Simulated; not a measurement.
Reactions of C₂H₇ClFHfNS (`C[N](C)[Hf]([F])([SH])[Cl]`).

Computed with an electronic-structure code on PBE0-D4/def2-TZVP structures; ΔE is electronic, products minus reactants. CBS: MP2 limit from def2 TZ/QZ plus the TZ coupled-cluster correction, frozen cores. This one scheme is used for every species. Double bonds are as drawn, so ΔE can hold a change between cis and trans. Functionals use def2-TZVPP. Elements past krypton have def2 core potentials. For Ge, Hf, Se, Te outer-core shells are correlated without core-valence functions, which leaves a few kJ/mol of doubt a bond. Scalar relativity is left out up to krypton. Each species was taken in one conformer, which may not be the lowest.

```csv
reaction,B2PLYP (kJ/mol)
`C[N](C)[Hf]([F])([SH])[Cl]` + `O[SiH]` → `[OH][Hf]([F])([SH])[Cl]` + `CN(C)[SiH]`,-56
`C[N](C)[Hf]([F])([SH])[Cl]` + `C/N=C/[SeH]` → `C[N](C)[Hf]([F])([Cl])[SeH]` + `C/N=C/S`,-14
`C[N](C)[Hf]([F])([SH])[Cl]` + `FC(Cl)[TeH]` → `C[N](C)[Hf]([F])([Cl])[Cl]` + `FC(S)[TeH]`,-89
`C[N](C)[Hf]([F])([SH])[Cl]` + `[F][Ge]([F])([F])[F]` → `[F][Hf]([F])([SH])[Cl]` + `C[N](C)[Ge]([F])([F])[F]`,-72
```

(1) Give the CCSD(T)/CBS values in the same order. (Best estimate.)

Largest T1 diagnostic: 0.016, for `O[SiH]`.

Answers

(1) The calculation gave: -53, -15, -89, -73 kJ/mol.

Wall-clock times of runs on species here: PBE0-D4/def2-TZVP vibrational analysis (12 runs), 6 s to 2.6 min each. They ran on 2 to 4 threads of various AMD EPYC, Arm Neoverse and Intel Xeon processors (where recorded), plus one NVIDIA H100 GPU for 5 of the runs. Some shared hosts and GPUs; development build.
